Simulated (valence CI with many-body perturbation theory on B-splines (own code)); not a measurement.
**E1 transitions of Th⁷⁷⁺**

Calculated by valence CI with perturbative core correlation (CI+MBPT): three valence electrons over a frozen Dirac-Fock core [Ne], radial functions for each j: 11 s, 11 p, 9 d, 7 f, 5 g, 2 h, 1 i, with the one-electron correlation potential Σ1, the two-electron term Σ2, the three-electron term Σ3, Breit, model QED; selected CI, second order for the rest (own B-spline code, finite nucleus).

No measured spectrum was set against this ion. As an estimate, large intervals hold to a few tenths of a per cent, small ones and those within an open d or f shell to about a per cent.

Lines 201 to 250 of 258 in falling wavelength, among levels below 219.27 Ry, chosen from the strongest by gf and those to the six lowest levels. Wavelengths and rates use the calculated energies. Electric multipoles are in the length gauge, E1 and E2 with the static RPA response of the core. Weak lines are less certain than strong ones. Lines between different terms over intervals too small for the method are left out, as are lines whose strength nearly cancels. The highest levels of a list are the least certain.

Levels are named by their leading jj configuration (3d3/2^4 stands for four electrons in 3d with j = 3/2), which in mixed levels can hold well under half, so a name can repeat and another be missing. Letters in brackets count levels of one name in rising energy.

```tsv
λ vac (nm)	Upper	Lower	A (s⁻¹)	S (a.u.) with core polarisation	S without
0.9529	(3s 3p3/2 3d3/2) J=5/2 [b]	(3s 3p1/2 3p3/2) J=3/2 [a]	1.25e+11	3.21e-04	3.25e-04
0.9458	(3s 3p3/2 3d3/2) J=1/2 [c]	(3s 3p1/2 3p3/2) J=3/2 [a]	1.94e+10	1.62e-05	1.64e-05
0.8883	(3s 3p3/2 3d5/2) J=5/2 [a]	(3s 3p1/2 3p3/2) J=3/2 [b]	1.05e+11	2.19e-04	2.21e-04
0.8784	(3s 3p3/2 3d5/2) J=3/2 [a]	(3s 3p1/2 3p3/2) J=3/2 [b]	1.99e+11	2.66e-04	2.69e-04
0.8740	(3s 3p3/2 3d5/2) J=5/2 [a]	(3s 3p1/2 3p3/2) J=5/2	2.52e+11	4.99e-04	5.05e-04
0.8681	(3s 3p3/2 3d5/2) J=7/2 [a]	(3s 3p1/2 3p3/2) J=5/2	1.80e+11	4.65e-04	4.71e-04
0.8645	(3s 3p3/2 3d5/2) J=3/2 [a]	(3s 3p1/2 3p3/2) J=5/2	2.22e+09	2.84e-06	2.88e-06
0.8629	(3s 3p1/2 3d5/2) J=3/2	(3s 3p1/2^2) J=1/2	6.84e+11	8.67e-04	8.78e-04
0.8600	(3s 3p3/2 3d5/2) J=1/2	(3s 3p1/2 3p3/2) J=3/2 [b]	2.01e+11	1.26e-04	1.28e-04
0.8594	(3s 3p3/2 3d5/2) J=5/2 [a]	(3s 3p1/2 3p3/2) J=3/2 [a]	3.45e+09	6.48e-06	6.56e-06
0.8523	(3s 3p3/2 3d5/2) J=7/2 [b]	(3s 3p1/2 3p3/2) J=5/2	1.41e+11	3.45e-04	3.49e-04
0.8511	(3s 3p3/2 3d5/2) J=3/2 [b]	(3s 3p1/2 3p3/2) J=3/2 [b]	1.87e+08	2.27e-07	2.30e-07
0.8502	(3s 3p3/2 3d5/2) J=3/2 [a]	(3s 3p1/2 3p3/2) J=3/2 [a]	1.03e+11	1.25e-04	1.26e-04
0.8498	(3s 3p3/2 3d5/2) J=5/2 [b]	(3s 3p1/2 3p3/2) J=3/2 [b]	1.44e+11	2.61e-04	2.64e-04
0.8380	(3s 3p3/2 3d5/2) J=3/2 [b]	(3s 3p1/2 3p3/2) J=5/2	1.18e+11	1.37e-04	1.39e-04
0.8368	(3s 3p3/2 3d5/2) J=5/2 [b]	(3s 3p1/2 3p3/2) J=5/2	5.38e+10	9.33e-05	9.45e-05
0.8330	(3s 3p3/2 3d5/2) J=1/2	(3s 3p1/2 3p3/2) J=3/2 [a]	5.82e+08	3.32e-07	3.37e-07
0.8246	(3s 3p3/2 3d5/2) J=3/2 [b]	(3s 3p1/2 3p3/2) J=3/2 [a]	3.95e+09	4.37e-06	4.42e-06
0.8233	(3s 3p3/2 3d5/2) J=5/2 [b]	(3s 3p1/2 3p3/2) J=3/2 [a]	3.63e+10	6.00e-05	6.08e-05
0.7507	(3p1/2 3p3/2 3d3/2) J=5/2 [a]	(3s^2 3p3/2) J=3/2	1.14e+09	1.43e-06	1.45e-06
0.7367	(3p1/2 3d3/2^2) J=5/2	(3s 3p1/2 3p3/2) J=3/2 [b]	6.73e+09	7.96e-06	8.09e-06
0.7346	(3p1/2^2 3d3/2) J=3/2	(3s^2 3p1/2) J=1/2	2.29e+09	1.79e-06	1.83e-06
0.7293	(3p1/2 3p3/2 3d3/2) J=3/2 [b]	(3s^2 3p3/2) J=3/2	3.15e+08	2.41e-07	2.48e-07
0.7283	(3p1/2 3p3/2 3d3/2) J=5/2 [b]	(3s^2 3p3/2) J=3/2	4.85e+09	5.55e-06	5.65e-06
0.7269	(3p1/2 3d3/2^2) J=5/2	(3s 3p1/2 3p3/2) J=5/2	1.46e+09	1.66e-06	1.68e-06
0.7261	(3p1/2 3p3/2 3d3/2) J=1/2 [b]	(3s^2 3p3/2) J=3/2	3.06e+08	1.16e-07	1.20e-07
0.7167	(3p1/2 3d3/2^2) J=5/2	(3s 3p1/2 3p3/2) J=3/2 [a]	7.02e+08	7.65e-07	7.76e-07
0.7165	(3s 3d3/2^2) J=3/2	(3s^2 3p3/2) J=3/2	6.16e+08	4.47e-07	4.54e-07
0.7124	(3p1/2 3d3/2^2) J=1/2	(3s 3p1/2 3p3/2) J=3/2 [b]	1.33e+08	4.74e-08	4.99e-08
0.7123	(3p1/2 3d3/2^2) J=3/2	(3s 3p1/2 3p3/2) J=3/2 [b]	2.63e+09	1.88e-06	1.91e-06
0.7087	(3s 3d3/2^2) J=5/2	(3s^2 3p3/2) J=3/2	5.83e+09	6.15e-06	6.22e-06
0.7031	(3p1/2 3d3/2^2) J=3/2	(3s 3p1/2 3p3/2) J=5/2	1.43e+08	9.80e-08	9.91e-08
0.6936	(3p1/2 3d3/2^2) J=3/2	(3s 3p1/2 3p3/2) J=3/2 [a]	4.03e+08	2.66e-07	2.68e-07
0.6476	(3p1/2 3p3/2 3d5/2) J=1/2	(3s^2 3p3/2) J=3/2	1.89e+08	5.07e-08	5.15e-08
0.6444	(3s 3d3/2 3d5/2) J=5/2 [a]	(3s^2 3p3/2) J=3/2	2.87e+08	2.27e-07	2.31e-07
0.6337	(3s 3d3/2 3d5/2) J=5/2 [b]	(3s^2 3p3/2) J=3/2	9.09e+08	6.85e-07	6.95e-07
0.6308	(3s 3d3/2 3d5/2) J=3/2 [b]	(3s^2 3p3/2) J=3/2	1.46e+09	7.21e-07	7.31e-07
0.6272	(3s 3d3/2 3d5/2) J=1/2	(3s^2 3p3/2) J=3/2	5.32e+09	1.30e-06	1.31e-06
0.5847	(3p1/2 3p3/2^2) J=3/2	(3s 3p1/2^2) J=1/2	1.42e+09	5.62e-07	5.68e-07
0.5794	(3s 3p3/2 3d3/2) J=1/2 [a]	(3s 3p1/2^2) J=1/2	4.22e+09	8.10e-07	8.18e-07
0.5786	(3s 3p3/2 3d3/2) J=3/2 [a]	(3s 3p1/2^2) J=1/2	3.14e+09	1.20e-06	1.21e-06
0.5782	(3s 3p3/2^2) J=1/2	(3s^2 3p1/2) J=1/2	1.52e+10	2.91e-06	2.93e-06
0.5774	(3s 3p3/2 3d3/2) J=1/2 [b]	(3s 3p1/2^2) J=1/2	1.19e+10	2.26e-06	2.29e-06
0.5758	(3s 3p3/2^2) J=3/2	(3s^2 3p1/2) J=1/2	6.22e+09	2.34e-06	2.37e-06
0.5659	(3s 3p3/2 3d3/2) J=3/2 [b]	(3s 3p1/2^2) J=1/2	1.28e+09	4.59e-07	4.65e-07
0.5250	(3s 3p3/2 3d5/2) J=3/2 [a]	(3s 3p1/2^2) J=1/2	1.50e+09	4.29e-07	4.35e-07
0.5184	(3s 3p3/2 3d5/2) J=1/2	(3s 3p1/2^2) J=1/2	6.00e+09	8.25e-07	8.38e-07
0.5151	(3s 3p3/2 3d5/2) J=3/2 [b]	(3s 3p1/2^2) J=1/2	2.87e+09	7.73e-07	7.86e-07
0.4755	(3p1/2 3p3/2 3d3/2) J=3/2 [a]	(3s^2 3p1/2) J=1/2	9.08e+08	1.93e-07	1.95e-07
0.4748	(3p1/2 3p3/2 3d3/2) J=1/2 [a]	(3s^2 3p1/2) J=1/2	4.77e+08	5.04e-08	5.11e-08
```

Time and hardware: the calculation behind this took 83 s of wall time on one thread of Arm Neoverse V2. The host was shared with other jobs, which can slow a run.
